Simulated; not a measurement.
The numbers below are computed, except where a source is named.
Species: Am V. Configuration: [Rn] 5f4.5 6d0.5 (fractional occupations, a model configuration). Code: a radial shooting solver on a logarithmic mesh with Libxc functionals. Model: Dirac Kohn-Sham, SOGGA, spin-unpolarised, spherical densities, finite nucleus; open shells fill j = l - 1/2 first; Fermi nuclear charge, rms radius 5.9048 fm.

Unscreened Slater integrals over Kohn-Sham orbitals (hartree). Large and small components are both included. Empty in this configuration: 5f7/2.

integral,value
"F0(6d3/2,6d3/2)",0.41571
"F2(6d3/2,6d3/2)",0.22656
"F0(6d3/2,5f5/2)",0.50001
"F2(6d3/2,5f5/2)",0.18007
"G1(6d3/2,5f5/2)",0.097492
"G3(6d3/2,5f5/2)",0.077339
"F0(6d3/2,6p3/2)",0.46188
"F2(6d3/2,6p3/2)",0.23815
"G1(6d3/2,6p3/2)",0.28012
"G3(6d3/2,6p3/2)",0.17730
"F0(6d3/2,6p1/2)",0.47867
"G1(6d3/2,6p1/2)",0.22645
"F0(6d3/2,5f7/2)",0.49822
"F2(6d3/2,5f7/2)",0.18292
"G3(6d3/2,5f7/2)",0.081016
"G5(6d3/2,5f7/2)",0.062208
"F0(5f5/2,5f5/2)",0.78079
"F2(5f5/2,5f5/2)",0.39210
"F4(5f5/2,5f5/2)",0.25700
"F0(5f5/2,6p3/2)",0.60952
"F2(5f5/2,6p3/2)",0.26716
"G2(5f5/2,6p3/2)",0.16399
"G4(5f5/2,6p3/2)",0.12404
"F0(5f5/2,6p1/2)",0.66742
"G2(5f5/2,6p1/2)",0.22553
"F0(5f5/2,5f7/2)",0.77264
"F2(5f5/2,5f7/2)",0.38781
"F4(5f5/2,5f7/2)",0.25407
"G2(5f5/2,5f7/2)",0.38731
"G4(5f5/2,5f7/2)",0.25380
"G6(5f5/2,5f7/2)",0.18658
"F0(6p3/2,6p3/2)",0.53612
"F2(6p3/2,6p3/2)",0.29549
"F0(6p3/2,6p1/2)",0.56744
"G2(6p3/2,6p1/2)",0.29263
"F0(6p3/2,5f7/2)",0.60618
"F2(6p3/2,5f7/2)",0.26935
"G2(6p3/2,5f7/2)",0.17010
"G4(6p3/2,5f7/2)",0.12791
"F0(6p1/2,6p1/2)",0.60832
"F0(6p1/2,5f7/2)",0.66292
"G4(6p1/2,5f7/2)",0.16887
"F0(5f7/2,5f7/2)",0.76475
"F2(5f7/2,5f7/2)",0.38387
"F4(5f7/2,5f7/2)",0.25143
"F6(5f7/2,5f7/2)",0.18480

Time and hardware: the run behind this needed 0.27 s (wall time) on one thread (processor not recorded).
